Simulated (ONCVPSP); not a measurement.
## Pseudopotential generation for Am: ONCV, PBE, fully relativistic.

```json
{
 "Element": "Am (Z = 95)",
 "Generator": "ONCVPSP 4.0.1",
 "Type": "optimised norm-conserving Vanderbilt (ONCV)",
 "Functional": "PBE",
 "Relativity": "fully relativistic",
 "Frozen core": "[Xe] 4f14 5d10 5f7",
 "Valence charge": "10",
 "Reference configuration": "6s2 6p6 7s1 (charge +1)",
 "Partial waves": "6s+7s: rc 2.20 bohr, ncon 5, nbas 9, qcut 5.7 1/bohr, 2 projectors; 6p: rc 2.75 bohr, ncon 3, nbas 7, qcut 6.1 1/bohr, 2 projectors, debl 2.7 Ha; d scattering state at 0.04 Ha: rc 3.00 bohr, ncon 5, nbas 9, qcut 3.2 1/bohr, 2 projectors, debl 0.8 Ha",
 "Local potential": "polynomial inside 1.60 bohr (lpopt 5, dvloc0 0 Ha)",
 "Core correction": "none"
}
```

Open shells are filled in proportion to 2j + 1.

In the d channel the program set the typed energies aside and used 0.050, 0.850 Ha (j = l + 1/2; the other j can differ).

Does the generator finish with these settings?

Yes, a potential is produced and its reference levels are reproduced.

Estimate the cutoffs (Ha) at which the residual kinetic energy of the hardest occupied pseudo-wave falls to 1 and 0.1 mHa per electron.

13 Ha and 15 Ha.

Does the potential have ghost states?

No bound ghost flagged; GHOST(+) flagged for s at 47.1 eV, p3/2 at 115.3 eV.

Tests: 6s2 6p6 7s2; 6s2 6p6 7s0; 6s2 6p6 7s1.5; 6s1 6p6 7s2. Which has the largest error in its energy relative to the reference configuration, and how large is it?

6s1 6p6 7s2, with -615 meV (all-electron minus pseudo) on +49.38 eV.

Time and hardware: the ONCVPSP run behind this took 5.9 s of wall time on one thread (processor not recorded).
